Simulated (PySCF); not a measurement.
# Ra(II) with more and more NH3

Computed with PySCF 2.14.0, B3LYP, def2-SVP on the ligands, density fitting, scalar-relativistic core potentials, no spin-orbit coupling, vacuum. The metal has CRENBL with ECP78. Each complex is relaxed within the symmetry of its template. Distances are means of the shortest metal–ligand contacts, charges and spins Mulliken's; removal energies are rigid, with the ligand's formal charge and no counterpoise, so too large; for an anion taken off a cation in vacuum most of it is the attraction of opposite charges, and multiply charged cations can part far more cheaply with an electron moved from ligand to metal.

| complex | point group | M–NH3 (Å) | charge on M (e) | HOMO–LUMO gap (eV) | removal of one NH3 (eV) | strongest infrared band, degenerate modes summed (cm⁻¹) | unstable modes (below −25 cm⁻¹) |
| --- | --- | --- | --- | --- | --- | --- | --- |
| [Ra(NH3)]2+ | C3v | 2.865 | 1.81 | 7.30 | 2.11 | – | 0 |
| [Ra(NH3)3]2+ | C3h | 2.944 | 1.50 | 7.42 | 1.66 | – | 3 (soft) |

What does the calculation give for [Ra(NH3)2]2+?

point group: C1, M–NH3 (Å): 2.895, charge on M (e): 1.64, HOMO–LUMO gap (eV): 7.49, removal of one NH3 (eV): 1.87, strongest infrared band, degenerate modes summed (cm⁻¹): 1329, unstable modes (below −25 cm⁻¹): 0.
```xyz
9

Ra   -0.1967   -1.5100   -0.0002
N     0.0320    0.2228    2.3083
H     0.8666    0.8243    2.3350
H    -0.7423    0.8879    2.4385
H     0.0699   -0.2727    3.2102
N     0.0273    0.2227   -2.3082
H     0.8884    0.1060   -2.8605
H    -0.7177    0.1020   -3.0082
H     0.0073    1.2333   -2.1148
```

The more ligands, the longer each bond and the weaker the last ligand is held.

Members with unstable modes aren't minima as they stand: saddle points kept by symmetry or, where the modes are soft, flat surfaces and noise. Moved off a saddle point of the template and relaxed again: [Ra(NH3)2]2+. One start shape was tried for each, so a minimum needn't be the lowest isomer.

Cost: 11 of the runs behind this (PySCF; inputs of 5 to 13 atoms) took 0.5 s to 2.8 min of wall time each (median 13 s), on 2 threads of various Arm Neoverse and Intel Xeon processors. The hosts were shared with other jobs.
